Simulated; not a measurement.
Start from `[CH3][Al]1[CH2][SiH2]1` and change one atom or group to get `[F][Al]1[CH2][SiH2]1`.

PBE0-D4/def2-TZVP geometries, multiplicity 1.

```tsv
property	`[CH3][Al]1[CH2][SiH2]1`
size of the dipole moment (B3LYP/def2-TZVPP) / D	2.05
HOMO–LUMO gap (PBE/def2-TZVPP) / eV	2.63
LUMO energy (ωB97M-V/def2-TZVPP) / eV	0.23
LUMO energy (B3LYP/def2-TZVPP) / eV	-1.62
HOMO energy (B3LYP/def2-TZVPP) / eV	-5.64
ideal-gas entropy at 298 K and 1 bar (rigid rotor, harmonic PBE0-D4/def2-TZVP) / J/(mol·K)	355
```

Problem. What does the change do to each property? (An estimate is asked.)

Solution. Computed: 
| property | `[F][Al]1[CH2][SiH2]1` | shift |
| --- | --- | --- |
| size of the dipole moment (B3LYP/def2-TZVPP) / D | 0.88 | -1.17 |
| HOMO–LUMO gap (PBE/def2-TZVPP) / eV | 3.10 | 0.47 |
| LUMO energy (ωB97M-V/def2-TZVPP) / eV | 0.23 | 0.00 |
| LUMO energy (B3LYP/def2-TZVPP) / eV | -1.67 | -0.05 |
| HOMO energy (B3LYP/def2-TZVPP) / eV | -6.21 | -0.57 |
| ideal-gas entropy at 298 K and 1 bar (rigid rotor, harmonic PBE0-D4/def2-TZVP) / J/(mol·K) | 323 | -32 |

With PBE0 the HOMO falls by 0.56 eV and the LUMO falls by 0.05 eV, so the gap widens by about 0.51 eV. PBE moves the HOMO by -0.52 eV and ωB97M-V by -0.58 eV. The zero-point energy changes by -85.9 kJ/mol with -9 modes. Dipoles are sizes alone; their direction can turn. Modes under 60 cm⁻¹, often nearly free rotors, make the harmonic entropy too high.

B3LYP here is the variant with VWN-RPA as its local correlation; programs differ in this.

Positive LUMOs are unbound, so they and the gaps depend on the basis.

Wall-clock times of runs on species here (8 to 11 atoms): PBE0-D4/def2-TZVPP single point (2 runs), 1.6 to 4.8 s each; B97M-V/def2-TZVPP single point (2 runs), 4.4 to 15 s each; wB97M-V/def2-TZVPP single point (2 runs), 6 to 20 s each; PBE0-D4/def2-TZVP relaxation (2 runs), 18 s to 2 min each; PBE0-D4/def2-TZVP vibrational analysis (2 runs), 54 s to 3.7 min each. They ran on 2 threads of Arm Neoverse V1 or Intel Xeon 6975P-C. The hosts were shared, and the program was a development build.
